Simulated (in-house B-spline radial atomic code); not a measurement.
Configurations of Pa VIII (Pa7+), with energies counted from [Xe] 4f14 5d10 6s2 (6p1/2)2 (6p3/2)2. Computed with a B-spline radial code for spherical atoms: Dirac-Hartree-Fock, average of each configuration as written, Fermi nucleus of rms radius 5.69952 fm. Energies include first-order Breit, QED and recoil terms.

Occupations are held fixed; configurations that lie above the ionisation limit could autoionise.

```
                                                          configuration  E - E(ref) (eV)  highest orbital  its <r> (bohr)
                                            [Xe] 4f14 5d10 6s2 (6p3/2)4           22.293            6p3/2           1.692
                          [Xe] 4f14 5d10 6s1 (6p1/2)1 (6p3/2)3 (7d3/2)1           100.14            7d3/2            3.68
             [Xe] 4f14 (5d3/2)4 (5d5/2)5 6s2 (6p1/2)2 (6p3/2)2 (8f5/2)1           163.88            8f5/2           7.093
        [Kr] 4d10 4f14 5s2 (5p1/2)2 (5p3/2)3 5d10 6s2 (6p3/2)4 (7p1/2)1           260.57            7p1/2           2.897
            [Xe] (4f5/2)6 (4f7/2)7 5d10 6s2 (6p1/2)1 (6p3/2)3 (10d5/2)1           450.84           10d5/2           10.65
[Kr] (4d3/2)4 (4d5/2)5 4f14 5s2 5p6 5d10 6s2 (6p1/2)2 (6p3/2)2 (8g9/2)1           793.67            8g9/2            9.92
```

Q: Order these further configurations by energy, lowest first.
A. [Xe] 4f14 5d10 6s1 (6p1/2)2 (6p3/2)2 (6f5/2)1
B. [Xe] 4f14 5d10 6s2 (6p1/2)1 (6p3/2)2 (10d5/2)1
C. [Kr] (4d3/2)4 (4d5/2)5 4f14 5s2 5p6 5d10 6s2 (6p3/2)4 9s1
D. [Kr] (4d3/2)3 (4d5/2)6 4f14 5s2 5p6 5d10 6s2 (6p1/2)1 (6p3/2)3 7s1
E. [Xe] 4f14 (5d3/2)4 (5d5/2)5 6s2 (6p1/2)2 (6p3/2)3

A: E (84.321 eV), A (86.066 eV), B (94.327 eV), D (796.06 eV), C (806.43 eV).

Q: How far above the reference does [Xe] 4f14 5d10 6s2 (6p1/2)1 (6p3/2)3 lie?

A: 10.568 eV; its least bound orbital is 6p3/2 with <r> = 1.694 bohr.

Run times: 13 timed runs behind this needed 2.2 to 2.8 s of wall time each (median 2.5 s), on one thread (processor not recorded).
